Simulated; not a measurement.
Fe3+, 23 electrons, occupied as [Ne] 3s1.75 3p6 3d5.25 (fractional occupations, a model configuration). Calculated with a radial shooting solver on a logarithmic mesh with Libxc functionals: scalar-relativistic Kohn-Sham, exchange-only B88, spin-polarised, spherical densities, finite nucleus; open shells are filled with parallel spins first; Fermi nuclear charge, rms radius 3.7377 fm.

Local quantities along the radius. ELF = 1/(1 + alpha^2) is the electron localisation function; alpha = (tau - tau_W)/tau_unif compares the Pauli kinetic energy density with that of the uniform gas (summed over spins); 4 pi r^2 rho is in e/bohr; s = |grad rho|/(2 (3 pi^2)^(1/3) rho^(4/3)) is the reduced gradient. tau is taken from the large components.

r (bohr),ELF,alpha,4 pi r^2 rho,s
0.00424,1.000,0.01771,2.358,0.4484
0.005521,1.000,0.01915,3.705,0.4447
0.00719,1.000,0.02139,5.705,0.4469
0.009362,0.999,0.02485,8.557,0.4553
0.01219,0.999,0.03036,12.41,0.4710
0.01575,0.998,0.03916,17.07,0.4946
0.0205,0.997,0.05513,22.44,0.5299
0.0267,0.993,0.08592,27.46,0.5796
0.03477,0.978,0.1515,30.76,0.6463
0.04527,0.915,0.3053,31.08,0.7257
0.05848,0.698,0.6572,28.54,0.7820
0.07614,0.369,1.306,25.20,0.7165
0.09915,0.287,1.575,24.83,0.4683
0.1291,0.493,1.015,29.12,0.3001
0.1668,0.746,0.5838,34.15,0.3447
0.2172,0.824,0.4622,33.32,0.5068
0.2828,0.677,0.6904,24.48,0.7262
0.3682,0.245,1.757,15.16,0.7517
0.4794,0.260,1.685,13.28,0.2983
0.6193,0.661,0.7165,15.96,0.2627
0.8064,0.792,0.5132,15.28,0.4718
1.05,0.720,0.6234,9.853,0.7607
1.367,0.470,1.063,4.327,1.204
1.78,0.166,2.242,1.342,1.984
2.3,0.034,5.295,0.3123,3.517
2.995,0.004,15.96,0.04560,7.539
3.9,0.000,73.33,0.003521,20.79
5.078,0.000,643.7,0.0001090,79.03

On this mesh the ELF has minima near r = 0.099, 0.42 bohr, which separate the shells, and maxima near 0.22 (0.82), 0.81 (0.79).

Self-consistent cycle (total energy in hartree, residual of the potential): 1: -1265.169177, 7e+00; 2: -1267.915363, 3e+00; 3: -1268.946528, 4e-01; 4: -1268.954410, 4e-01; 5: -1268.980015, 1e-02; 6: -1268.980048, 6e-04; 7: -1268.980049, 2e-04; 8: -1268.980049, 2e-04; 9: -1268.980049, 1e-04; 10: -1268.980048, 2e-05; 11: -1268.980048, 1e-05; 12: -1268.980048, 4e-06; 13: -1268.980048, 3e-06; 14: -1268.980048, 2e-06; 15: -1268.980048, 6e-07; 16: -1268.980048, 6e-07; 17: -1268.980048, 2e-08; 18: -1268.980048, 5e-09.

The calculation behind this took 0.18 s (wall time) on one thread (processor not recorded).
